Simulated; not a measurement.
Results of a calculation; reference values are marked as such.
All-electron atom: Rn+ in [Hg] 6p4.75 7s0.25 (fractional occupations, a model configuration).

Code: a radial shooting solver on a logarithmic mesh with Libxc functionals. Model: scalar-relativistic Kohn-Sham, LDA (Slater exchange, Perdew-Wang correlation), spin-polarised, spherical densities, point nucleus; open shells are filled with parallel spins first (spin-orbit coupling, left out, can overturn this in heavy ions).

Energy parts (Ry):
part                        energy
total                  -47087.6765
kinetic                 54027.9667
electron-nucleus      -118138.7403
Hartree                 17837.1945
exchange-correlation     -814.0974

Orbitals (lengths in bohr, moments of r in powers of bohr; <r^-3> diverges for s and p1/2):
\begin{tabular}{lrrrr}
orbital & occ. & eigenvalue (Ry) & <r^2> & <r^-3> \\ \hline
1s up & 1 & -7246.080 & 0.0003151 & - \\
1s down & 1 & -7246.078 & 0.0003151 & - \\
2s up & 1 & -1320.206 & 0.004752 & - \\
2s down & 1 & -1320.205 & 0.004752 & - \\
2p up & 3 & -1119.554 & 0.004121 & 35840 \\
2p down & 3 & -1119.552 & 0.004121 & 35840 \\
3s up & 1 & -324.3395 & 0.03049 & - \\
3s down & 1 & -324.3380 & 0.03049 & - \\
3p up & 3 & -267.6354 & 0.03199 & 8466 \\
3p down & 3 & -267.6338 & 0.03199 & 8466 \\
3d up & 5 & -213.3465 & 0.02653 & 994.7 \\
3d down & 5 & -213.3450 & 0.02653 & 994.7 \\
4s up & 1 & -77.85157 & 0.1436 & - \\
4s down & 1 & -77.84922 & 0.1436 & - \\
4p up & 3 & -59.29001 & 0.1657 & 2143 \\
4p down & 3 & -59.28747 & 0.1657 & 2143 \\
4d up & 5 & -38.93139 & 0.1834 & 225.6 \\
4d down & 5 & -38.92862 & 0.1834 & 225.6 \\
4f up & 7 & -16.72542 & 0.1963 & 48.01 \\
4f down & 7 & -16.72245 & 0.1963 & 48.01 \\
5s up & 1 & -15.60826 & 0.6600 & - \\
5s down & 1 & -15.60198 & 0.6598 & - \\
5p up & 3 & -10.16962 & 0.8521 & 449.9 \\
5p down & 3 & -10.16245 & 0.8513 & 450.1 \\
5d up & 5 & -4.18111 & 1.326 & 34.68 \\
5d down & 5 & -4.16745 & 1.320 & 34.82 \\
6s up & 1 & -2.37393 & 3.745 & - \\
6s down & 1 & -2.32615 & 3.730 & - \\
6p up & 3 & -1.26805 & 6.112 & 55.11 \\
6p down & 1.75 & -1.21521 & 6.154 & 55.12 \\
7s up & 0.25 & -0.47507 & 24.70 & - \\
7s down & 0 & -0.44845 & 25.69 & - \\
6d up & 0 & -0.34784 & 20.25 & 1.634 \\
6d down & 0 & -0.31373 & 22.11 & 1.458 \\
7p up & 0 & -0.28266 & 44.11 & 7.161 \\
7p down & 0 & -0.26594 & 46.97 & 6.597 \\
\end{tabular}

The highest occupied level is 7s up at -6.464 eV. Summed over all electrons, <r^2> = 68.83 bohr^2, which gives a Langevin (diamagnetic) susceptibility term of -54.5 x 10^-6 cm^3/mol. The density falls to 0.001 e/bohr^3 at r = 4.38 bohr. Spin moment in Bohr magnetons: 1.5.

Time and hardware: the calculation behind this needed 0.41 s of wall time on one thread (processor not recorded).
